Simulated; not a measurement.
A set of 12 reactions (bond dissociation), with CCSD(T)/CBS values in kJ/mol:

| reaction | ΔE |
| --- | --- |
| `[F][Sn]([F])([Cl])[Cl]` → F• + `[F][Sn]([Cl])[Cl]`• | 474.2 |
| `COBBr` → `[BH]Br`• + `C[O]`• | 605.7 |
| `CCCF` → `C[CH]CF`• + H• | 452.4 |
| `[F][SnH2][I]` → I• + `[F][SnH2]`• | 322.9 |
| `C[SiH](O)N[SiH2]O` → `[NH][SiH2]O`• + `C[SiH]O`• | 520.3 |
| `C[O][Mg][CH3]` → `[CH3]`• + `C[O][Mg]`• | 292.7 |
| `O[SiH](F)N[Si](O)(F)F` → `[NH][SiH](O)F`• + `O[Si](F)F`• | 555.0 |
| `[Li][O][Li]` → Li• + `[Li][O]`• | 377.1 |
| `O[SiH2][Si](O)(F)F` → H• + `O[SiH][Si](O)(F)F`• | 397.2 |
| `FC([SiH3])Br` → `F[CH]Br`• + `[SiH3]`• | 359.2 |
| `C[CH](C)[Ga]([SH])[SH]` → `C[CH]C`• + `[SH][Ga][SH]`• | 314.6 |
| `[SiH3][SiH2]N[SiH2]Cl` → `[NH][SiH2]Cl`• + `[SiH2][SiH3]`• | 473.2 |

Program: an electronic-structure code. Geometries: PBE0-D4/def2-TZVP. ΔE: electronic, gas phase. CCSD(T)/CBS adds triple-zeta CCSD(T) − MP2 to the extrapolated MP2 energy (def2 sets, frozen cores). This one scheme is used for every species, atoms too. DFT in def2-TZVPP. B3LYP here is the variant with VWN-RPA as its local correlation; programs differ in this. No spin–orbit coupling; open shells (•) take unrestricted orbitals. Spin–orbit coupling would lower the free atoms: a little for F; strongly for I. Elements past krypton have def2 core potentials. For Br, Ga, I, Li, Mg, Sn outer-core shells are correlated without core-valence functions, so the limit isn't a true one: a few kJ/mol of doubt a bond, and 10 to 20 or more in all where bonds break to atoms. Scalar relativity is left out up to krypton. Each species was taken in one conformer, which may not be the lowest.

Give the mean, mean absolute and largest difference (level minus CCSD(T)/CBS, kJ/mol) for: r2SCAN-D4, PBE0-D4, B3LYP-D4, ωB97X-V, ωB97M-V, r2SCAN, PBE0, B3LYP, HF/def2-TZVPP, MP2/def2-TZVPP, SCS-MP2/def2-TZVPP, CCSD/def2-TZVPP, CCSD(T)/def2-TZVPP, MP2/CBS(def2). (Best estimate.)

The calculation gave: 
```
             level    mean  mean absolute  largest
         r2SCAN-D4   -36.0           36.0    -50.4
           PBE0-D4   -28.3           28.3    -38.7
          B3LYP-D4   -28.5           28.5    -44.1
           ωB97X-V   -12.2           12.2    -28.4
           ωB97M-V    -9.0            9.0    -32.6
            r2SCAN   -38.0           38.0    -55.3
              PBE0   -34.5           34.5    -48.5
             B3LYP   -39.7           39.7    -68.8
     HF/def2-TZVPP  -135.1          135.1   -205.8
    MP2/def2-TZVPP     3.9           11.8     25.6
SCS-MP2/def2-TZVPP    -2.8            6.7    -21.3
   CCSD/def2-TZVPP   -24.7           24.7    -42.2
CCSD(T)/def2-TZVPP   -15.9           15.9    -29.1
     MP2/CBS(def2)    19.9           21.3     38.1
```

The largest T1 diagnostic in the set is 0.021, for `[Li][O][Li]` (customary mark 0.02).

CCSD(T)/CBS is a level of theory with its own doubt, and the functionals carry their triple-zeta basis error, so these figures describe this set and don't rank the functionals.

Wall-clock times of runs on species here (2 to 15 atoms): PBE0-D4/def2-TZVPP single point (31 runs), 0.35 to 10 s each on 2 to 4 threads, plus one NVIDIA H100 GPU for 3 of the runs; r2SCAN-D4/def2-TZVPP single point (31 runs), 0.9 to 12 s each on 2 to 4 threads, plus one NVIDIA H100 GPU for 3 of the runs; wB97X-V/def2-TZVPP single point (31 runs), 1.1 to 31 s each on 2 to 4 threads, plus one NVIDIA H100 GPU for 3 of the runs; wB97M-V/def2-TZVPP single point (31 runs), 1.4 to 31 s each on 2 to 4 threads, plus one NVIDIA H100 GPU for 3 of the runs; CCSD(T)/def2-TZVPP single point (31 runs), 1 s to 8.8 min each on 2 to 4 threads, plus one NVIDIA H100 GPU for 8 of the runs; PBE0-D4/def2-TZVP vibrational analysis (25 runs), 2.2 s to 6.3 min each on 2 to 4 threads, plus one NVIDIA H100 GPU for one of the runs. They ran on various AMD EPYC, Arm Neoverse and Intel Xeon processors (where recorded). Some hosts and some GPUs were shared, so the times are rough. The program was a development build.
